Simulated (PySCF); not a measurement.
Intended: C$_{2}$H$_{4}$NO (SMILES CC([NH])=O), doublet, geometry from GFN2-xTB, PBE/6-31+G* in PySCF.

Input for PySCF:
```python
from pyscf import gto, scf, dft

mol = gto.M(
    atom='''
O     0.52038037    1.10899932    0.47787017
C     0.07362476    0.04155692    0.01629218
N     0.97908963   -0.79537771   -0.38307541
C    -1.37266602   -0.31112209   -0.09746586
H    -1.87439289    0.42856119   -0.71790388
H    -1.47291315   -1.29927869   -0.53410739
H    -1.82638734   -0.28731230    0.89115672
H     1.95127056   -0.52892976   -0.29353686
''',
    basis='6-31+g*',
    spin=1,
    verbose=3,
)

mf = dft.UKS(mol)
mf.xc = 'pbe,'
mf.kernel()
```

The log (banner, timings and long lists left out):

```
converged SCF energy = -207.277028496326  <S^2> = 0.75475304  2S+1 = 2.0047474
```

Task: Why isn't this the intended calculation, and what should change?

Result: A comma was put behind the name, which keeps the exchange part alone. The run ends without an error, but with the wrong result: -207.27703 Eh against -208.29406 Eh for the correct input (638.2 kcal/mol). Signs: functional in use pbe, in place of pbe. Mend: 'pbe'.
```diff
 mf = dft.UKS(mol)
-mf.xc = 'pbe,'
+mf.xc = 'pbe'
 mf.kernel()
```
